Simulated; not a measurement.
Q: Db IV, configuration [Rn] 5f14 6d2. All-electron calculation, Dirac Kohn-Sham, PBEsol, spin-unpolarised, spherical densities, finite nucleus; open shells are shared between the two j in proportion to 2j + 1; Fermi nuclear charge, rms radius 5.96 fm (estimated from 0.836 A^(1/3) + 0.57 fm). Program: a radial shooting solver on a logarithmic mesh with Libxc functionals.

Spin-orbit splittings of the eigenvalues, e(l+1/2) - e(l-1/2), with zeta = 2 splitting/(2l+1) and mean radii in bohr:

| shell | occ. | splitting (eV) | zeta (eV) | <r> j=l-1/2 | <r> j=l+1/2 |
|---|---|---|---|---|---|
| 2p | 6 | 7568 | 5045 | 0.03593 | 0.04810 |
| 3p | 6 | 1802 | 1202 | 0.1111 | 0.1328 |
| 3d | 10 | 331.9 | 132.7 | 0.1136 | 0.1197 |
| 4p | 6 | 499.9 | 333.3 | 0.2532 | 0.2938 |
| 4d | 10 | ? | ? | 0.2862 | 0.2975 |
| 4f | 14 | 24.53 | 7.008 | 0.2782 | 0.2835 |
| 5p | 6 | 135.4 | 90.28 | 0.5283 | 0.6119 |
| 5d | 10 | 19.73 | 7.891 | 0.6598 | 0.6872 |
| 5f | 14 | 3.347 | 0.9562 | 0.8854 | 0.9111 |
| 6p | 6 | 23.01 | 15.34 | 1.215 | 1.467 |
| 6d | 2 | 1.670 | 0.6682 | 1.999 | 2.105 |

Estimate the 4d splitting.

A: 85.88 eV (zeta = 34.35 eV).

Run time: the run behind this needed 0.27 s (wall time) on one thread (processor not recorded).
